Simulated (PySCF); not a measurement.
Highest harmonic wavenumber (cm⁻¹) of eight boron compounds: PBE-D3(BJ) beside B3LYP-D3(BJ), computed with PySCF for isolated molecules in the bases named; differences from unrounded values. The eight are the first of their class met in an unordered collection, after screening for sound electronic states; none was chosen by its value. Each level has its own optimised geometry.

```tsv
molecule	basis	B3LYP-D3(BJ)	PBE-D3(BJ)	difference
C₃H₈BNO, SMILES C[C@@H]1CB(N)O1	def2-SVP	3712	3645	-67
BBr2H2N, SMILES BrB(Br)N	def2-SVP	3692	3621	-71
B(Br)(Et)(OH) (C₂H₆BBrO), SMILES CCB(O)Br	def2-SVP	3827	3710	-117
B(H)(Me)(vinyl) (C3H7B), SMILES C(=C)BC	def2-SVP	3209	3141	-68
borazine (B3H6N3), SMILES N1BNBNB1	def2-SVP	3638	3563	-75
B(Cl)2(Me)(OH2) (CH5BCl2O), SMILES CB(Cl)Cl.O (of its parts, which are bonded in the computed structure), neutral, multiplicity 1	def2-SVP	3743	3582	-161
B(Me)(OMe)(SH) (C2H7BOS), SMILES SB(OC)C	def2-SVP	3131	3080	-51
B(H)2(Cl)(HNMe2) (C₂H₉BClN), SMILES ClB.CNC (of its parts, which are bonded in the computed structure), neutral, multiplicity 1	def2-SVP	3479	3396	-83
```

PBE-D3(BJ) lies below B3LYP-D3(BJ) in 8 and above it in 0 of the eight; the mean signed difference is -87 and the largest -161 cm⁻¹.
